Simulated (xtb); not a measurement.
xtb input (GFN2-xTB):

```bash
xtb mol.xyz --gfn 2 --ohess tight --chrg 0 --uhf 2
```
mol.xyz:
```
2

Si     1.00984372     0.03656345    -0.02579360
S     -0.98810718     0.03992718     0.02028920
```

Output:

```
           -------------------------------------------------
          |                Calculation Setup                |
           -------------------------------------------------

           -------------------------------------------------
          |                 G F N 2 - x T B                 |
           -------------------------------------------------

        Reference                      10.1021/acs.jctc.8b01176
      * Hamiltonian:
        H0-scaling (s, p, d)           1.850000    2.230000    2.230000
        zeta-weighting                 0.500000
      * Dispersion:
        s8                             2.700000
        a1                             0.520000
        a2                             5.000000
        s9                             5.000000
      * Repulsion:
        kExp                           1.500000    1.000000
        rExp                           1.000000
      * Coulomb:
        alpha                          2.000000
        third order                    shell-resolved
        anisotropic                    true
        a3                             3.000000
        a5                             4.000000
        cn-shift                       1.200000
        cn-exp                         4.000000
        max-rad                        5.000000

          ...................................................
          :                      SETUP                      :
          :.................................................:
          :  # basis functions                  20          :
          :  # atomic orbitals                  18          :
          :  # shells                            6          :
          :  # electrons                        10          :
          :  max. iterations                   250          :
          :  Hamiltonian                  GFN2-xTB          :
          :  restarted?                      false          :
          :  GBSA solvation                  false          :
          :  PC potential                    false          :
          :  electronic temp.          300.0000000     K    :
          :  accuracy                    1.0000000          :
          :  -> integral cutoff          0.2500000E+02      :
          :  -> integral neglect         0.1000000E-07      :
          :  -> SCF convergence          0.1000000E-05 Eh   :
          :  -> wf. convergence          0.1000000E-03 e    :
          :  Broyden damping             0.4000000          :
          :  net charge                          0          :
          :  unpaired electrons                  2          :
          ...................................................

 iter      E             dE          RMSdq      gap      omega  full diag
   1     -4.8806638 -0.488066E+01  0.873E+00    0.00       0.0  T
   2     -4.8821845 -0.152067E-02  0.454E+00    0.00       1.0  T
   3     -4.8790082  0.317628E-02  0.283E+00    0.00       1.0  T
   4     -4.8688300  0.101782E-01  0.550E+00    0.00       1.0  T
   5     -4.8830309 -0.142009E-01  0.122E+00    0.00       1.0  T
   6     -4.8833661 -0.335222E-03  0.548E-01    0.00       1.0  T
[...]
 ---------------------------------------------------------------------------

Topologies differ in total number of bonds
Writing topology from bond orders to xtbtopo.mol

molecular dipole:
                 x           y           z       tot (Debye)
 q only:        1.446      -0.002      -0.033
   full:        1.338      -0.002      -0.031       3.401
molecular quadrupole (traceless):
                xx          xy          yy          xz          yz          zz
 q only:        0.059       0.157      -0.030      -0.012      -0.004      -0.029
  q+dip:       -0.789       0.147       0.394       0.018      -0.003       0.395
   full:       -0.949       0.147       0.474       0.023      -0.003       0.474

           -------------------------------------------------
          |                Geometry Summary                 |
           -------------------------------------------------

      molecular mass/u    :       60.1502861
   center of mass at/Å    :       -0.0585590       0.0383625      -0.0011507
  moments of inertia/u·Å² :       -0.2235437E-14   0.6599206E+02   0.6599206E+02
rotational constants/cm⁻¹ :       -0.7541091E+16   0.2554494E+00   0.2554494E+00

 * 1 selected distances

     #   Z          #   Z                                           value/Å
     0   0          0   0                                         0.0000000 (max)

 * 0 distinct bonds (by element types)

   Z      Z             #   av. dist./Å        max./Å        min./Å

           -------------------------------------------------
          |               Frequency Printout                |
           -------------------------------------------------
 vibrational frequencies (cm⁻¹)
eigval :        0.00     0.00     0.00     0.00     0.00   386.30
 reduced masses (amu)
   1: 29.94   2: 30.21   3: 30.21   4: 30.21   5: 29.94   6: 29.94
 IR intensities (km·mol⁻¹)
   1:  7.41   2:  0.00   3:  0.00   4:  0.00   5:  7.41   6: 15.84
 Raman intensities (Ä⁴*amu⁻¹)
   1:  0.00   2:  0.00   3:  0.00   4:  0.00   5:  0.00   6:  0.00
 output can be read by thermo (or use thermo option).
 writing <g98.out> molden fake output.
 recommended (thermochemical) frequency scaling factor: 1.0
           -------------------------------------------------
          |             Thermodynamic Functions             |
           -------------------------------------------------

cin symmetry found (for desy threshold:  0.10E+00) used in thermo

          ...................................................
          :                      SETUP                      :
          :.................................................:
          :  # frequencies                           1      :
          :  # imaginary freq.                       0      :
          :  linear?                              true      :
          :  only rotor calc.                    false      :
          :  symmetry                              cin      :
          :  rotational number                       1      :
          :  scaling factor                  1.0000000      :
          :  rotor cutoff                   50.0000000 cm⁻¹ :
          :  imag. cutoff                  -20.0000000 cm⁻¹ :
          :.................................................:

    mode    ω/cm⁻¹     T·S(HO)/kcal·mol⁻¹    T·S(FR)/kcal·mol⁻¹   T·S(vib)
   ------------------------------------------------------------------------
   ------------------------------------------------------------------------

   temp. (K)  partition function   enthalpy   heat capacity  entropy
                                   cal/mol     cal/K/mol   cal/K/mol   J/K/mol
 298.15  VIB   1.18                  202.642      1.499      1.015
         ROT   811.                  592.502      1.987     15.299
         INT   960.                  795.143      3.487     16.314
         TR   0.451E+27             1481.254      4.968     38.185
         TOT                        2276.3974     8.4547    54.4990   228.0238

       T/K    H(0)-H(T)+PV         H(T)/Eh          T*S/Eh         G(T)/Eh
   ------------------------------------------------------------------------
Note: The following floating-point exceptions are signalling: IEEE_DENORMAL
normal termination of xtb
    298.15    0.362767E-02    0.450773E-02    0.258942E-01   -0.213865E-01
   ------------------------------------------------------------------------

         :::::::::::::::::::::::::::::::::::::::::::::::::::::
         ::                  THERMODYNAMIC                  ::
         :::::::::::::::::::::::::::::::::::::::::::::::::::::
         :: total free energy          -4.883532054300 Eh   ::
         ::.................................................::
         :: total energy               -4.862145553461 Eh   ::
         :: zero point energy           0.000880064801 Eh   ::
         :: G(RRHO) w/o ZPVE           -0.022266565640 Eh   ::
         :: G(RRHO) contrib.           -0.021386500840 Eh   ::
         :::::::::::::::::::::::::::::::::::::::::::::::::::::

optimized geometry written to: xtbopt.xyz

           -------------------------------------------------
          | TOTAL ENERGY               -4.862145553461 Eh   |
          | TOTAL ENTHALPY             -4.857637818465 Eh   |
          | TOTAL FREE ENERGY          -4.883532054300 Eh   |
          | GRADIENT NORM               0.000019224726 Eh/α |
          | HOMO-LUMO GAP               0.000000436554 eV   |
           -------------------------------------------------

------------------------------------------------------------------------
------------------------------------------------------------------------
 total:
 SCF:
 ANC optimizer:
 analytical hessian:
```
